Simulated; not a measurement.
`BC[SiH2][NH][AlH2]` + `[CH3][AlH][Cl]` → `BC[SiH2]Cl` + `[CH3][AlH][NH][AlH2]`  (redistribution)

Isolated molecules relaxed with PBE0-D4/def2-TZVP; ΔE leaves out vibrations. CBS: MP2 limit from def2 TZ/QZ plus the TZ coupled-cluster correction, frozen cores. Functionals use def2-TZVPP. One conformer a species, not always the lowest.

| species | PBE0-D4 energy (Eh) |
| --- | --- |
| `BC[SiH2][NH][AlH2]` | -654.75802 |
| `[CH3][AlH][Cl]` | -742.93431 |
| `BC[SiH2]Cl` | -815.98298 |
| `[CH3][AlH][NH][AlH2]` | -581.69730 |

**Question.** Work out ΔE.

**Answer.** ΔE = (-815.98298) + (-581.69730) − (-654.75802) − (-742.93431) = 0.01205 Eh = +31.6 kJ/mol. CCSD(T)/CBS gives +32.4 kJ/mol.

Largest T1 diagnostic among the species: 0.012.

In def2-TZVPP, CCSD(T) changes the Hartree–Fock value by −7.2 kJ/mol (the triples alone add −1.2 kJ/mol) and MP2 changes it by −8.2 kJ/mol.

Wall times of runs on species here: CCSD(T)/def2-TZVPP single point (4 runs), 16 s to 13 min each. They ran on 2 to 4 threads of Arm Neoverse V1 (where recorded). Some shared hosts; development build.
